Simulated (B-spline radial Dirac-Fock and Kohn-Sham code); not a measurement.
## The L2-M45M45 Auger spectrum of Rf¹⁰⁺

System: Rf¹⁰⁺, configuration [Rn] 5f8 (tabulated as the ground configuration, which this calculation does not bear out).

These are calculated numbers from an atomic code on a B-spline grid; the model is Dirac-Fock ΔSCF + Breit + QED. The two-hole levels come from diagonalising the Coulomb interaction among the jj configurations; intensities are independent-particle Coulomb rates. Kinetic energies are from the vacuum level. Electron correlation is not included. Open outer shells are spectators and are not coupled to the holes.

```tsv
kinetic energy (eV)	J	leading jj holes (weight)	leading LS term (weight)	intensity (%)
18950.0	0	M4M4 (1.00)	³P0 (0.56)	1.6
18985.2	2	M4M4 (1.00)	³F2 (0.65)	18.2
19286.1	4	M4M5 (1.00)	¹G4 (0.83)	67.3
19287.1	1	M4M5 (1.00)	³P1 (1.00)	1.0
19293.8	2	M4M5 (1.00)	³P2 (0.51)	1.3
19308.3	3	M4M5 (1.00)	³F3 (1.00)	8.3
19575.7	0	M5M5 (1.00)	¹S0 (0.56)	0.1
19606.1	2	M5M5 (1.00)	¹D2 (0.48)	1.5
19618.6	4	M5M5 (1.00)	³F4 (0.83)	0.8
```

The strongest line, by its leading LS label ¹G4, lies at 19286.1 eV. The mean weight of the leading component is 1.00 in jj and 0.71 in LS coupling, so jj labels describe these levels better.
